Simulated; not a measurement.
All-electron atom: neutral tennessine in [Rn] 5f14 6d9 7s2 7p5 7d1 (a chosen configuration; the ground configuration is not known). Method: scalar-relativistic Kohn-Sham, PBE, spin-unpolarised, spherical densities, point nucleus; computed with a radial shooting solver on a logarithmic mesh with Libxc functionals.

Radial electron density D(r) = 4 pi r^2 rho(r):

```
   r/bohr * D(r) (the largest magnitude, 250, reaches the edge; | marks zero)
0.0006111 |             *
0.0007287 |               *
 0.000869 |                  *
 0.001036 |                     *
 0.001236 |                        *
 0.001473 |                           *
 0.001743 |                              *
 0.002078 |                                  *
 0.002478 |                                     *
 0.002955 |                                       *
 0.003524 |                                         *
 0.004202 |                                          *
 0.005011 |                                         *
 0.005975 |                                        *
 0.007124 |                                     *
 0.008496 |                                   *
  0.01013 |                                 *
  0.01208 |                                 *
   0.0144 |                                    *
  0.01718 |                                         *
  0.02048 |                                               *
  0.02442 |                                                    *
  0.02889 |                                                      *
  0.03445 |                                                   *
  0.04108 |                                              *
  0.04899 |                                          *
  0.05841 |                                            *
  0.06965 |                                                  *
  0.08306 |                                                      *
  0.09904 |                                                   *
   0.1181 |                                          *
   0.1408 |                                     *
   0.1679 |                                        *
   0.2002 |                                          *
   0.2388 |                                     *
   0.2847 |                         *
   0.3395 |                  *
   0.4049 |                  *
   0.4789 |                  *
   0.5711 |               *
    0.681 |          *
    0.812 |       *
   0.9683 |     *
    1.155 |   *
    1.377 |  *
    1.642 | *
    1.958 |*
    2.334 |*
    2.784 |*
    3.319 *
    3.958 *
     4.72 *
    5.628 *
    6.711 *
    7.939 *
    9.467 *
    11.29 *
    13.46 *
    16.05 *
    19.14 *
    22.82 *
```

D(r) has 5 maxima, at r = 0.00430, 0.0284, 0.0851, 0.199, 0.453 bohr, and minima at 0.0111, 0.0510, 0.144, 0.374 bohr, inside which lie 1.76, 10.35, 30.26, 62.95 electrons.

The run behind this took 0.3 s (wall time) on one thread (processor not recorded).
